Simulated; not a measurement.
Two isomers of CH8GeOSi: A = `C[SiH2][GeH2][OH]`, B = `CO[SiH2][GeH3]`.

Gas-phase electronic energies from the program, PBE0-D4/def2-TZVP geometries. CCSD(T)/CBS is the MP2 limit (def2-TZVPP, def2-QZVPP) plus CCSD(T) − MP2 in def2-TZVPP, frozen cores. DFT in def2-TZVPP. For Ge outer-core shells are correlated without core-valence functions, which leaves a few kJ/mol of doubt a bond. Scalar relativity is left out up to krypton. Each species was taken in one conformer, which may not be the lowest.

(1) Which is lower in electronic energy at CCSD(T)/CBS, and by how much? (An estimate is asked.)

(2) Give E(B) − E(A) in kJ/mol with PBE0-D4, ωB97M-V, CCSD(T)/def2-TZVPP, CCSD(T)/def2-SVP, B2PLYP, MP2/def2-TZVPP, r2SCAN-D4. (Best estimate.)

(3) Does the order hold for the free energy at 298.15 K (harmonic terms from PBE0-D4)? (Best estimate.)

Largest T1 diagnostic: 0.012.

Answers

(1) The calculation gave: A, by 30.8 kJ/mol.

(2) Computed: PBE0-D4 31.8, ωB97M-V 29.1, CCSD(T)/def2-TZVPP 30.6, CCSD(T)/def2-SVP 20.6, B2PLYP 28.6, MP2/def2-TZVPP 36.7, r2SCAN-D4 30.9. None reverses the order clearly.

(3) Computed: Yes: G(B) − G(A) = +28.5 kJ/mol, for one conformer each. Modes under 60 cm⁻¹, often nearly free rotors, make the harmonic entropy too high.

Leaving LDA and LC-ωPBE aside and taking each functional with its dispersion term where it has one, the values, not all of them listed here, spread over 12.4 kJ/mol, from BHLYP-D4 to PBE-D4. LDA lies −8.9 kJ/mol from PBE without D4. At CCSD(T), def2-SVP lies −10.2 kJ/mol from the extrapolated value and def2-TZVPP −0.2 kJ/mol.

Wall times of runs on species here (12 atoms): PBE-D4/def2-TZVPP single point (2 runs), 2.8 to 7.5 s each; r2SCAN-D4/def2-TZVPP single point (2 runs), 6 to 13 s each; wB97M-V/def2-TZVPP single point (2 runs), 14 to 29 s each; CCSD(T)/def2-TZVPP single point (2 runs), 3.8 to 5.1 min each. They ran on 4 threads of Arm Neoverse V1 or Intel Xeon at 2.5 GHz. The hosts were shared, so the times are rough. The program was a development build.
